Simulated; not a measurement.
Input: A basis named .json is the Basis Set Exchange file of that set.

Input:
```yaml
crystal:
  periodic: [false, false, false]
  atoms:
    - {symbol: C, position_ang: [0.55798013, -0.80249177, 0.02841444]}
    - {symbol: C, position_ang: [-0.70200109, -0.40341838, 0.06593373]}
    - {symbol: F, position_ang: [-1.74277738, -1.28535688, 0.18411089]}
    - {symbol: F, position_ang: [-1.29708299, 0.83279059, 0.00825950]}
    - {symbol: Cl, position_ang: [1.66016877, 0.66520926, -0.13514250]}
basis:
  gaussian:
    orbitals: cc-pV_T+d_Z.json
hamiltonian:
  xc: pbe
total_charge: -1
magnetization: {spin_polarized: false}
correlation: {method: rpa, electrons: outside_noble_gas}
```

**Question.** Predict the final energy.

**Answer.** -735.63720 Eh (RPA@PBE/cc-pV(T+d)Z). The basis has 159 functions.
